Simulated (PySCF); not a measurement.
PySCF input for C4H7NO, SMILES C(=N\C)(/C=O)C, PBE0/def2-TZVP. Coordinates come from a ωB97X-D3(BJ)/def2-SVP optimisation. The structure was generated by enumeration; whether it is a known compound was not checked. Other conformers were not sampled.

```python
import numpy as np
from pyscf import gto, scf, dft, lo
from pyscf.data import radii
from pyscf.prop.polarizability import rks as pol

mol = gto.M(
    atom='''
    C     1.81916670   -1.34343011   -0.54915811
    N     1.08134495   -0.10191653   -0.66107732
    C    -0.00471864    0.02387366   -0.00769851
    C    -0.64882452   -0.98610240    0.90192240
    C    -0.69685181    1.35102602   -0.19235602
    O    -1.73339450    1.64958422    0.34408099
    H     1.21782885   -2.20137281   -0.90038831
    H     2.73523479   -1.29292911   -1.15456768
    H     2.10443462   -1.55286296    0.49762645
    H    -1.57904885   -0.57608492    1.31628393
    H     0.02904587   -1.25240051    1.72929239
    H    -0.87580453   -1.91465601    0.35306685
    H    -0.14657979    2.03484518   -0.88267868
    ''',
    basis='def2-TZVP',
    charge=0,
    spin=0,
    max_memory=1600,
    verbose=4,
)
mf = dft.RKS(mol, xc='pbe0').density_fit(auxbasis='def2-universal-jkfit')
mf.grids.level = 3
mf.conv_tol = 1e-10
mf.max_cycle = 100
mf.kernel()
mf.analyze()

# [left out here: the lines that compute and print the populations, bond orders and multipoles]
```

Log of the run:

```
PySCF version 2.14.0

[INPUT] verbose = 4
[INPUT] num. atoms = 13
[INPUT] num. electrons = 46
[INPUT] charge = 0
[INPUT] spin (= nelec alpha-beta = 2S) = 0
[INPUT] symmetry False subgroup None
[INPUT] Mole.unit = angstrom
[INPUT] Symbol           X                Y                Z      unit          X                Y                Z       unit  Magmom
[INPUT]  1 C      1.819166700000  -1.343430110000  -0.549158110000 AA    3.437726837929  -2.538714975394  -1.037758426984 Bohr   0.0
[INPUT]  2 N      1.081344950000  -0.101916530000  -0.661077320000 AA    2.043445801682  -0.192594329266  -1.249255081961 Bohr   0.0
[INPUT]  3 C     -0.004718640000   0.023873660000  -0.007698510000 AA   -0.008916937280   0.045114678991  -0.014548075467 Bohr   0.0
[INPUT]  4 C     -0.648824520000  -0.986102400000   0.901922400000 AA   -1.226100645702  -1.863463466776   1.704386321610 Bohr   0.0
[INPUT]  5 C     -0.696851810000   1.351026020000  -0.192356020000 AA   -1.316859070307   2.553069164961  -0.363500196211 Bohr   0.0
[INPUT]  6 O     -1.733394500000   1.649584220000   0.344080990000 AA   -3.275640870827   3.117262395204   0.650218835769 Bohr   0.0
[INPUT]  7 H      1.217828850000  -2.201372810000  -0.900388310000 AA    2.301362993094  -4.159991708964  -1.701487311660 Bohr   0.0
[INPUT]  8 H      2.735234790000  -1.292929110000  -1.154567680000 AA    5.168844639482  -2.443281916378  -2.181816707474 Bohr   0.0
[INPUT]  9 H      2.104434620000  -1.552862960000   0.497626450000 AA    3.976805078853  -2.934485703381   0.940377702840 Bohr   0.0
[INPUT] 10 H     -1.579048850000  -0.576084920000   1.316283930000 AA   -2.983969863809  -1.088642723292   2.487416129866 Bohr   0.0
[INPUT] 11 H      0.029045870000  -1.252400510000   1.729292390000 AA    0.054888739350  -2.366693962166   3.267889006395 Bohr   0.0
[INPUT] 12 H     -0.875804530000  -1.914656010000   0.353066850000 AA   -1.655030700353  -3.618175481653   0.667199650163 Bohr   0.0
[...]
MO #213 energy= 5.75017254411627   occ= 0
MO #214 energy= 5.91127870919131   occ= 0
MO #215 energy= 6.10287579911464   occ= 0
MO #216 energy= 6.35247764123233   occ= 0
MO #217 energy= 6.37717338721986   occ= 0
MO #218 energy= 6.46066437991173   occ= 0
MO #219 energy= 6.49632056742112   occ= 0
MO #220 energy= 6.79943328345847   occ= 0
MO #221 energy= 6.98673099143405   occ= 0
MO #222 energy= 7.08238022922491   occ= 0
MO #223 energy= 22.4059628748161   occ= 0
MO #224 energy= 22.4107216163991   occ= 0
MO #225 energy= 22.8120909146399   occ= 0
MO #226 energy= 23.0745421498935   occ= 0
MO #227 energy= 32.4945666371798   occ= 0
MO #228 energy= 43.8916485421053   occ= 0
 ** Mulliken pop on meta-lowdin orthogonal AOs  **
 ** Mulliken pop  **
pop of  0 C 1s            1.99991
pop of  0 C 2s            1.03050
pop of  0 C 3s            0.00355
pop of  0 C 4s            0.00166
pop of  0 C 5s            0.00010
pop of  0 C 2px           1.09053
pop of  0 C 2py           0.96157
pop of  0 C 2pz           1.13543
pop of  0 C 3px           0.00276
pop of  0 C 3py           0.00528
pop of  0 C 3pz           0.00240
pop of  0 C 4px           0.00046
pop of  0 C 4py           0.00052
pop of  0 C 4pz           0.00024
pop of  0 C 3dxy          0.00212
pop of  0 C 3dyz          0.00130
pop of  0 C 3dz^2         0.00166
pop of  0 C 3dxz          0.00123
pop of  0 C 3dx2-y2       0.00198
pop of  0 C 4dxy          0.00007
pop of  0 C 4dyz          0.00014
pop of  0 C 4dz^2         0.00012
pop of  0 C 4dxz          0.00023
pop of  0 C 4dx2-y2       0.00026
pop of  0 C 4f-3          0.00005
pop of  0 C 4f-2          0.00017
pop of  0 C 4f-1          0.00010
pop of  0 C 4f+0          0.00063
pop of  0 C 4f+1          0.00039
pop of  0 C 4f+2          0.00010
pop of  0 C 4f+3          0.00074
pop of  1 N 1s            1.99993
pop of  1 N 2s            1.40765
pop of  1 N 3s            0.01004
pop of  1 N 4s            0.00039
pop of  1 N 5s            0.00005
pop of  1 N 2px           1.17362
pop of  1 N 2py           1.34343
pop of  1 N 2pz           1.26440
pop of  1 N 3px           0.00450
pop of  1 N 3py           0.00712
pop of  1 N 3pz           0.00533
pop of  1 N 4px           0.00034
pop of  1 N 4py           0.00034
pop of  1 N 4pz           0.00028
pop of  1 N 3dxy          0.00142
pop of  1 N 3dyz          0.00153
pop of  1 N 3dz^2         0.00219
pop of  1 N 3dxz          0.00354
pop of  1 N 3dx2-y2       0.00230
pop of  1 N 4dxy          0.00015
pop of  1 N 4dyz          0.00008
pop of  1 N 4dz^2         0.00010
pop of  1 N 4dxz          0.00018
pop of  1 N 4dx2-y2       0.00011
pop of  1 N 4f-3          0.00015
pop of  1 N 4f-2          0.00012
pop of  1 N 4f-1          0.00008
pop of  1 N 4f+0          0.00018
pop of  1 N 4f+1          0.00016
pop of  1 N 4f+2          0.00023
pop of  1 N 4f+3          0.00046
pop of  2 C 1s            1.99991
pop of  2 C 2s            0.97484
pop of  2 C 3s            0.00517
pop of  2 C 4s            0.00102
pop of  2 C 5s            0.00019
pop of  2 C 2px           0.94360
pop of  2 C 2py           0.99929
pop of  2 C 2pz           0.93125
pop of  2 C 3px           0.00680
pop of  2 C 3py           0.00347
pop of  2 C 3pz           0.00472
pop of  2 C 4px           0.00130
pop of  2 C 4py           0.00060
pop of  2 C 4pz           0.00042
pop of  2 C 3dxy          0.00256
pop of  2 C 3dyz          0.00093
pop of  2 C 3dz^2         0.00214
pop of  2 C 3dxz          0.00182
pop of  2 C 3dx2-y2       0.00136
pop of  2 C 4dxy          0.00040
pop of  2 C 4dyz          0.00029
pop of  2 C 4dz^2         0.00018
pop of  2 C 4dxz          0.00037
pop of  2 C 4dx2-y2       0.00050
pop of  2 C 4f-3          0.00017
pop of  2 C 4f-2          0.00047
pop of  2 C 4f-1          0.00027
pop of  2 C 4f+0          0.00037
pop of  2 C 4f+1          0.00032
pop of  2 C 4f+2          0.00050
pop of  2 C 4f+3          0.00057
pop of  3 C 1s            1.99990
pop of  3 C 2s            1.03353
pop of  3 C 3s            0.00230
pop of  3 C 4s            0.00125
pop of  3 C 5s            0.00005
pop of  3 C 2px           1.13570
pop of  3 C 2py           1.09514
pop of  3 C 2pz           1.10206
pop of  3 C 3px           0.00198
pop of  3 C 3py           0.00335
pop of  3 C 3pz           0.00248
pop of  3 C 4px           0.00046
pop of  3 C 4py           0.00068
pop of  3 C 4pz           0.00036
pop of  3 C 3dxy          0.00090
pop of  3 C 3dyz          0.00136
pop of  3 C 3dz^2         0.00029
pop of  3 C 3dxz          0.00143
pop of  3 C 3dx2-y2       0.00085
pop of  3 C 4dxy          0.00021
pop of  3 C 4dyz          0.00019
pop of  3 C 4dz^2         0.00011
pop of  3 C 4dxz          0.00035
pop of  3 C 4dx2-y2       0.00034
pop of  3 C 4f-3          0.00019
pop of  3 C 4f-2          0.00073
pop of  3 C 4f-1          0.00005
pop of  3 C 4f+0          0.00004
pop of  3 C 4f+1          0.00023
pop of  3 C 4f+2          0.00081
pop of  3 C 4f+3          0.00005
pop of  4 C 1s            1.99991
pop of  4 C 2s            0.99220
pop of  4 C 3s            0.00870
pop of  4 C 4s            0.00125
pop of  4 C 5s            0.00023
pop of  4 C 2px           0.85475
pop of  4 C 2py           0.98678
pop of  4 C 2pz           0.84970
pop of  4 C 3px           0.01313
pop of  4 C 3py           0.00728
pop of  4 C 3pz           0.00450
pop of  4 C 4px           0.00114
pop of  4 C 4py           0.00062
pop of  4 C 4pz           0.00056
pop of  4 C 3dxy          0.00345
pop of  4 C 3dyz          0.00159
pop of  4 C 3dz^2         0.00236
pop of  4 C 3dxz          0.00304
pop of  4 C 3dx2-y2       0.00301
pop of  4 C 4dxy          0.00054
pop of  4 C 4dyz          0.00035
pop of  4 C 4dz^2         0.00016
pop of  4 C 4dxz          0.00023
pop of  4 C 4dx2-y2       0.00046
pop of  4 C 4f-3          0.00045
pop of  4 C 4f-2          0.00090
pop of  4 C 4f-1          0.00026
pop of  4 C 4f+0          0.00046
pop of  4 C 4f+1          0.00049
pop of  4 C 4f+2          0.00037
pop of  4 C 4f+3          0.00072
pop of  5 O 1s            1.99995
pop of  5 O 2s            1.68232
pop of  5 O 3s            0.00876
pop of  5 O 4s            0.00052
pop of  5 O 5s            0.00005
pop of  5 O 2px           1.44893
pop of  5 O 2py           1.76039
pop of  5 O 2pz           1.45363
pop of  5 O 3px           0.00184
pop of  5 O 3py           0.00571
pop of  5 O 3pz           0.00267
pop of  5 O 4px           0.00010
pop of  5 O 4py           0.00031
pop of  5 O 4pz           0.00012
pop of  5 O 3dxy          0.00282
pop of  5 O 3dyz          0.00100
pop of  5 O 3dz^2         0.00185
pop of  5 O 3dxz          0.00513
pop of  5 O 3dx2-y2       0.00439
pop of  5 O 4dxy          0.00016
pop of  5 O 4dyz          0.00004
pop of  5 O 4dz^2         0.00007
pop of  5 O 4dxz          0.00031
pop of  5 O 4dx2-y2       0.00022
pop of  5 O 4f-3          0.00020
pop of  5 O 4f-2          0.00016
pop of  5 O 4f-1          0.00002
pop of  5 O 4f+0          0.00014
pop of  5 O 4f+1          0.00010
pop of  5 O 4f+2          0.00029
pop of  5 O 4f+3          0.00020
pop of  6 H 1s            0.87320
pop of  6 H 2s            0.00438
pop of  6 H 3s            0.00233
pop of  6 H 2px           0.00031
pop of  6 H 2py           0.00056
pop of  6 H 2pz           0.00020
pop of  7 H 1s            0.86161
pop of  7 H 2s            0.00512
pop of  7 H 3s            0.00246
pop of  7 H 2px           0.00054
pop of  7 H 2py           0.00007
pop of  7 H 2pz           0.00029
pop of  8 H 1s            0.87442
pop of  8 H 2s            0.00436
pop of  8 H 3s            0.00232
pop of  8 H 2px           0.00016
pop of  8 H 2py           0.00019
pop of  8 H 2pz           0.00072
pop of  9 H 1s            0.84473
pop of  9 H 2s            0.00533
pop of  9 H 3s            0.00270
pop of  9 H 2px           0.00057
pop of  9 H 2py           0.00021
pop of  9 H 2pz           0.00017
pop of  10 H 1s           0.85910
pop of  10 H 2s           0.00384
pop of  10 H 3s           0.00225
pop of  10 H 2px          0.00023
pop of  10 H 2py          0.00010
pop of  10 H 2pz          0.00052
pop of  11 H 1s           0.85908
pop of  11 H 2s           0.00384
pop of  11 H 3s           0.00225
pop of  11 H 2px          0.00012
pop of  11 H 2py          0.00057
pop of  11 H 2pz          0.00017
pop of  12 H 1s           0.89671
pop of  12 H 2s           0.00760
pop of  12 H 3s           0.00328
pop of  12 H 2px          0.00039
pop of  12 H 2py          0.00077
pop of  12 H 2pz          0.00047
 [note: PySCF takes these on meta-Lowdin orbitals]
 ** Mulliken atomic charges  **
charge of    0C =     -0.24618
charge of    1N =     -0.23040
charge of    2C =      0.11418
charge of    3C =     -0.38737
charge of    4C =      0.26042
charge of    5O =     -0.38241
charge of    6H =      0.11903
charge of    7H =      0.12990
charge of    8H =      0.11783
charge of    9H =      0.14629
charge of   10H =      0.13396
charge of   11H =      0.13398
charge of   12H =      0.09077
Dipole moment(X, Y, Z, Debye):  1.52953, -2.61087,  0.24785
Mulliken charges [-0.2909 -0.1401  0.0284 -0.4115  0.1351 -0.274   0.1344  0.1487  0.1326
  0.169   0.1396  0.1392  0.0895] spin [0. 0. 0. 0. 0. 0. 0. 0. 0. 0. 0. 0. 0.]
lowdin charges [-0.3314  0.1266 -0.2912 -0.2743 -0.2627  0.1262  0.1227  0.1186  0.1219
  0.1419  0.1392  0.1393  0.1232] spin [0. 0. 0. 0. 0. 0. 0. 0. 0. 0. 0. 0. 0.]
meta_lowdin charges [-0.2462 -0.2304  0.1142 -0.3874  0.2604 -0.3824  0.119   0.1299  0.1178
  0.1463  0.134   0.134   0.0908] spin [0. 0. 0. 0. 0. 0. 0. 0. 0. 0. 0. 0. 0.]
IAO charges [-0.3186 -0.258   0.1233 -0.4762  0.2483 -0.389   0.1458  0.1607  0.1444
  0.1764  0.1623  0.1624  0.1182] spin [0. 0. 0. 0. 0. 0. 0. 0. 0. 0. 0. 0. 0.]
bond order C1-N2: Mayer 0.964, Wiberg (Lowdin) 1.375
bond order C1-C3: Mayer 0.027, Wiberg (Lowdin) 0.274
bond order N2-C3: Mayer 1.969, Wiberg (Lowdin) 2.153
bond order N2-C4: Mayer -0.013, Wiberg (Lowdin) 0.171
bond order C3-C4: Mayer 1.012, Wiberg (Lowdin) 1.245
bond order N2-C5: Mayer -0.014, Wiberg (Lowdin) 0.249
bond order C3-C5: Mayer 0.959, Wiberg (Lowdin) 1.177
bond order C4-C5: Mayer -0.002, Wiberg (Lowdin) 0.140
bond order C3-O6: Mayer -0.042, Wiberg (Lowdin) 0.180
bond order C5-O6: Mayer 2.079, Wiberg (Lowdin) 2.750
bond order C1-H7: Mayer 0.953, Wiberg (Lowdin) 0.904
bond order C1-H8: Mayer 0.975, Wiberg (Lowdin) 0.925
bond order C1-H9: Mayer 0.953, Wiberg (Lowdin) 0.904
bond order C4-H10: Mayer 0.945, Wiberg (Lowdin) 0.880
bond order C4-H11: Mayer 0.952, Wiberg (Lowdin) 0.881
bond order C4-H12: Mayer 0.951, Wiberg (Lowdin) 0.881
bond order C5-H13: Mayer 0.950, Wiberg (Lowdin) 0.857
dipole / D [ 1.5295 -2.6109  0.2479] traceless quadrupole (Buckingham) / D A [[-3.6508  2.8327  2.9325]
 [ 2.8327  1.9873 -1.3945]
 [ 2.9325 -1.3945  1.6636]]
ESP charges [ 0.023  -0.6251  0.7079 -0.7025  0.1753 -0.3776  0.0553  0.0914  0.0521
  0.178   0.1895  0.1878  0.045 ]
Isotropic polarizability 59.895559059
Polarizability anisotropy 16.4002685212
 [note: both in bohr^3. PySCF takes this anisotropy from the diagonal elements alone, so it depends on the axes; the off-diagonal elements are large here (xy -12.57, xz -11.95, yz -1.66), and the true, rotation-invariant anisotropy is much larger]
```

The run converged.

Cost: around 90 core-seconds (rough).
